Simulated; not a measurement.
Results of a calculation; reference values are marked as such.
All-electron atom: Mo40+ in [He]. Code: a radial shooting solver on a logarithmic mesh with Libxc functionals. Model: scalar-relativistic Kohn-Sham, LB94 model potential, spin-polarised, spherical densities, finite nucleus; Fermi nuclear charge, rms radius 4.4091 fm.

Radial electron density D(r) = 4 pi r^2 rho(r):

```
   r/bohr * D(r) (the largest magnitude, 46, reaches the edge; | marks zero)
 0.001624 | *
 0.001745 | *
 0.001875 |  *
 0.002031 |  *
 0.002183 |   *
 0.002365 |   *
 0.002541 |    *
 0.002753 |    *
 0.002958 |     *
 0.003179 |      *
 0.003444 |       *
 0.003701 |        *
 0.004009 |         *
 0.004309 |          *
  0.00463 |           *
 0.005016 |             *
  0.00539 |              *
 0.005839 |                *
 0.006275 |                  *
 0.006744 |                    *
 0.007306 |                      *
 0.007851 |                        *
 0.008505 |                           *
  0.00914 |                             *
 0.009901 |                                *
  0.01064 |                                   *
  0.01143 |                                     *
  0.01239 |                                        *
  0.01331 |                                           *
  0.01442 |                                             *
   0.0155 |                                                *
  0.01665 |                                                  *
  0.01804 |                                                   *
  0.01939 |                                                     *
    0.021 |                                                      *
  0.02257 |                                                      *
  0.02445 |                                                      *
  0.02628 |                                                     *
  0.02824 |                                                    *
  0.03059 |                                                 *
  0.03287 |                                               *
  0.03561 |                                           *
  0.03827 |                                        *
  0.04113 |                                    *
  0.04455 |                               *
  0.04788 |                           *
  0.05186 |                      *
  0.05574 |                  *
   0.0599 |               *
  0.06489 |           *
  0.06973 |        *
  0.07554 |      *
  0.08118 |    *
  0.08794 |  *
   0.0945 | *
   0.1016 |*
     0.11 |*
   0.1182 *
   0.1281 *
   0.1376 *
```

D(r) has 1 maximum, at r = 0.0228 bohr.

The run behind this took 0.03 s (wall time) on one thread (processor not recorded).
